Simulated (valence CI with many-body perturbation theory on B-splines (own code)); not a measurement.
## E1 transitions of Bk82+

Computed by configuration interaction combined with many-body perturbation theory (CI+MBPT): five valence electrons over a frozen Dirac-Fock core [Ne], a basis of 9 s, 9 p, 8 d, 6 f, 3 g, 1 h functions for each j, with the one-electron correlation potential Σ1, the two-electron term Σ2, the three-electron term Σ3, Breit, model QED; selected CI, second order for the rest (own B-spline code, finite nucleus).

No measured spectrum was set against this ion. As an estimate, large intervals hold to a few tenths of a per cent, small ones and those within an open d or f shell to about a per cent. Among the levels kept, up to 620 cm⁻¹ of a level comes from second order outside the variational space, and about a tenth of that is noise between levels of different J, which matters for small intervals.

Lines 51 to 100 of 221 in falling wavelength, among levels below 2394.6 eV, chosen from the strongest by gf and those to the six lowest levels. Wavelengths and rates use the calculated energies. Electric multipoles are in the length gauge, E1 and E2 with the static RPA response of the core. Weak lines are less certain than strong ones. Lines between different terms over intervals too small for the method are left out, as are lines whose strength nearly cancels. The highest levels of a list are the least certain.

Levels are named by their leading jj configuration (3d3/2^4 stands for four electrons in 3d with j = 3/2), which in mixed levels can hold well under half, so a name can repeat and another be missing. Letters in brackets count levels of one name in rising energy.

| λ vac (Å) | Upper | Lower | A (s⁻¹) | S (a.u.) |
| --- | --- | --- | --- | --- |
| 40.54 | (3s^2 3p1/2 3p3/2 3d3/2) J=5/2 [a] | (3s^2 3p1/2 3p3/2^2) J=5/2 | 1.82e+10 | 3.59e-03 |
| 40.52 | (3s 3p1/2^2 3p3/2 3d3/2) J=3/2 [b] | (3s^2 3p1/2 3p3/2 3d3/2) J=3/2 [b] | 3.64e+10 | 4.78e-03 |
| 40.34 | (3s^2 3p1/2 3p3/2 3d3/2) J=3/2 [a] | (3s^2 3p1/2 3p3/2^2) J=3/2 | 3.57e+10 | 4.62e-03 |
| 40.19 | (3s 3p1/2^2 3p3/2 3d3/2) J=3/2 [b] | (3s^2 3p1/2 3p3/2 3d3/2) J=1/2 [a] | 3.33e+10 | 4.26e-03 |
| 40.11 | (3s 3p1/2^2 3d3/2^2) J=5/2 | (3s^2 3p1/2 3d3/2^2) J=5/2 | 3.14e+10 | 6.00e-03 |
| 39.95 | (3s 3p1/2^2 3p3/2 3d5/2) J=7/2 [a] | (3s^2 3p1/2 3p3/2 3d5/2) J=7/2 [a] | 1.04e+10 | 2.63e-03 |
| 39.79 | (3s^2 3p1/2 3d3/2^2) J=5/2 | (3s^2 3p1/2 3p3/2 3d3/2) J=3/2 [b] | 1.25e+10 | 2.34e-03 |
| 39.67 | (3s 3p1/2^2 3p3/2 3d5/2) J=7/2 [b] | (3s^2 3p1/2 3p3/2 3d5/2) J=9/2 | 8.01e+10 | 1.97e-02 |
| 39.41 | (3s 3p1/2^2 3d3/2^2) J=5/2 | (3s 3p1/2^2 3p3/2 3d3/2) J=3/2 [b] | 4.47e+10 | 8.10e-03 |
| 39.36 | (3s^2 3p1/2 3p3/2 3d3/2) J=3/2 [b] | (3s^2 3p1/2 3p3/2^2) J=5/2 | 6.58e+10 | 7.93e-03 |
| 39.35 | (3s^2 3p1/2 3d3/2 3d5/2) J=9/2 | (3s^2 3p1/2 3p3/2 3d5/2) J=7/2 [b] | 5.88e+09 | 1.77e-03 |
| 39.34 | (3s 3p1/2^2 3p3/2 3d3/2) J=3/2 [b] | (3s^2 3p1/2 3p3/2 3d3/2) J=5/2 [a] | 5.04e+10 | 6.05e-03 |
| 39.04 | (3s 3p1/2^2 3p3/2^2) J=1/2 | (3s^2 3p1/2 3p3/2^2) J=3/2 | 7.85e+07 | 4.61e-06 |
| 38.64 | (3s^2 3p1/2 3p3/2 3d3/2) J=5/2 [a] | (3s^2 3p1/2 3p3/2^2) J=3/2 | 9.74e+08 | 1.66e-04 |
| 38.51 | (3s^2 3p1/2 3p3/2 3d3/2) J=7/2 | (3s^2 3p1/2 3p3/2^2) J=5/2 | 5.12e+09 | 1.15e-03 |
| 38.49 | (3s 3p1/2^2 3p3/2 3d3/2) J=5/2 [a] | (3s 3p1/2^2 3p3/2^2) J=5/2 | 7.74e+09 | 1.31e-03 |
| 38.21 | (3s 3p1/2^2 3p3/2 3d3/2) J=3/2 [a] | (3s 3p1/2^2 3p3/2^2) J=5/2 | 3.51e+10 | 3.86e-03 |
| 38.12 | (3s 3p1/2^2 3p3/2 3d3/2) J=1/2 [b] | (3s^2 3p1/2 3p3/2 3d3/2) J=3/2 [b] | 1.25e+11 | 6.85e-03 |
| 38.10 | (3s^2 3p1/2 3d3/2 3d5/2) J=5/2 [a] | (3s^2 3p1/2 3p3/2 3d5/2) J=3/2 [a] | 1.49e+10 | 2.43e-03 |
| 37.97 | (3s 3p1/2^2 3d3/2^2) J=1/2 | (3s 3p1/2^2 3p3/2 3d3/2) J=1/2 [b] | 6.48e+10 | 3.50e-03 |
| 37.95 | (3s^2 3p1/2^2 3d3/2) J=3/2 | (3s^2 3p1/2^2 3p3/2) J=3/2 | 2.49e+10 | 2.69e-03 |
| 37.85 | (3s^2 3p1/2 3p3/2 3d3/2) J=1/2 [a] | (3s^2 3p1/2 3p3/2^2) J=3/2 | 1.26e+10 | 6.75e-04 |
| 37.82 | (3s 3p1/2^2 3p3/2 3d5/2) J=3/2 [b] | (3s^2 3p1/2 3p3/2 3d5/2) J=5/2 [a] | 2.25e+10 | 2.41e-03 |
| 37.72 | (3s 3p1/2^2 3p3/2 3d3/2) J=3/2 [b] | (3s^2 3p1/2 3p3/2 3d3/2) J=3/2 [a] | 1.88e+10 | 1.99e-03 |
| 37.63 | (3s 3p1/2^2 3p3/2 3d5/2) J=7/2 [b] | (3s^2 3p1/2 3p3/2 3d5/2) J=7/2 [a] | 3.74e+10 | 7.87e-03 |
| 37.56 | (3s^2 3p1/2 3p3/2 3d3/2) J=3/2 [b] | (3s^2 3p1/2 3p3/2^2) J=3/2 | 8.31e+07 | 8.70e-06 |
| 37.33 | (3s^2 3p1/2 3d3/2^2) J=1/2 | (3s^2 3p1/2 3p3/2 3d3/2) J=1/2 [b] | 3.75e+10 | 1.93e-03 |
| 36.97 | (3s 3p1/2^2 3d3/2^2) J=3/2 | (3s 3p1/2^2 3p3/2 3d3/2) J=3/2 [a] | 3.03e+10 | 3.02e-03 |
| 36.86 | (3s 3p1/2^2 3d3/2^2) J=5/2 | (3s 3p1/2^2 3p3/2 3d3/2) J=7/2 | 1.94e+10 | 2.88e-03 |
| 36.65 | (3s 3p1/2^2 3p3/2 3d3/2) J=7/2 | (3s 3p1/2^2 3p3/2^2) J=5/2 | 1.30e+10 | 2.52e-03 |
| 36.28 | (3s 3p1/2^2 3p3/2 3d3/2) J=5/2 [b] | (3s^2 3p1/2 3p3/2 3d3/2) J=7/2 | 2.69e+10 | 3.80e-03 |
| 35.86 | (3s 3p1/2^2 3d3/2^2) J=1/2 | (3s 3p1/2^2 3p3/2 3d3/2) J=3/2 [b] | 2.88e+10 | 1.31e-03 |
| 35.51 | (3s^2 3p1/2 3d3/2 3d5/2) J=7/2 [a] | (3s^2 3p1/2 3p3/2 3d5/2) J=7/2 [a] | 7.10e+09 | 1.26e-03 |
| 35.40 | (3s^2 3p1/2 3d3/2 3d5/2) J=9/2 | (3s^2 3p1/2 3p3/2 3d5/2) J=9/2 | 2.99e+10 | 6.55e-03 |
| 35.17 | (3s 3p1/2^2 3d3/2^2) J=5/2 | (3s 3p1/2^2 3p3/2 3d3/2) J=5/2 [a] | 1.60e+10 | 2.06e-03 |
| 34.65 | (3s 3p1/2^2 3p3/2 3d3/2) J=5/2 [b] | (3s^2 3p1/2 3p3/2 3d3/2) J=5/2 [a] | 1.43e+10 | 1.76e-03 |
| 34.43 | (3s^2 3p1/2 3d3/2^2) J=3/2 | (3s^2 3p1/2 3p3/2 3d3/2) J=5/2 [b] | 2.23e+10 | 1.80e-03 |
| 33.87 | (3s^2 3p1/2 3p3/2 3d3/2) J=1/2 [b] | (3s^2 3p1/2 3p3/2^2) J=1/2 | 6.05e+09 | 2.32e-04 |
| 33.66 | (3s^2 3p1/2 3p3/2 3d3/2) J=5/2 [b] | (3s^2 3p1/2 3p3/2^2) J=5/2 | 6.96e+09 | 7.87e-04 |
| 33.34 | (3s^2 3p1/2 3p3/2 3d3/2) J=3/2 [c] | (3s^2 3p1/2 3p3/2^2) J=1/2 | 3.14e+09 | 2.29e-04 |
| 33.27 | (3s^2 3p1/2 3d3/2 3d5/2) J=5/2 [c] | (3s^2 3p1/2 3p3/2 3d5/2) J=7/2 [b] | 1.04e+10 | 1.14e-03 |
| 32.34 | (3s^2 3p1/2 3p3/2 3d3/2) J=5/2 [b] | (3s^2 3p1/2 3p3/2^2) J=3/2 | 1.44e+09 | 1.44e-04 |
| 31.44 | (3s^2 3p1/2 3p3/2 3d3/2) J=3/2 [c] | (3s^2 3p1/2 3p3/2^2) J=5/2 | 1.30e+10 | 7.99e-04 |
| 30.72 | (3s^2 3p1/2 3p3/2 3d3/2) J=1/2 [b] | (3s^2 3p1/2 3p3/2^2) J=3/2 | 1.73e+10 | 4.95e-04 |
| 30.28 | (3s^2 3p1/2 3p3/2 3d3/2) J=3/2 [c] | (3s^2 3p1/2 3p3/2^2) J=3/2 | 1.52e+09 | 8.31e-05 |
| 30.22 | (3s^2 3p1/2 3d3/2 3d5/2) J=7/2 [b] | (3s^2 3p1/2 3p3/2 3d5/2) J=9/2 | 9.24e+09 | 1.01e-03 |
| 24.25 | (3s 3p1/2^2 3p3/2 3d5/2) J=3/2 [a] | (3s^2 3p1/2 3p3/2 3d3/2) J=3/2 [c] | 5.40e+10 | 1.52e-03 |
| 23.97 | (3s 3p1/2^2 3p3/2 3d5/2) J=3/2 [a] | (3s^2 3p1/2 3p3/2 3d3/2) J=1/2 [b] | 2.93e+10 | 7.97e-04 |
| 23.34 | (3s 3p1/2^2 3p3/2 3d5/2) J=7/2 [a] | (3s^2 3p1/2 3p3/2 3d3/2) J=5/2 [b] | 3.45e+10 | 1.73e-03 |
| 22.59 | (3s 3p1/2^2 3p3/2 3d5/2) J=1/2 | (3s^2 3p1/2 3p3/2 3d3/2) J=1/2 [b] | 1.05e+11 | 1.19e-03 |

The run behind this took 2.4 min (wall time) on one thread of Arm Neoverse V2. The host was shared, so the time is rough.
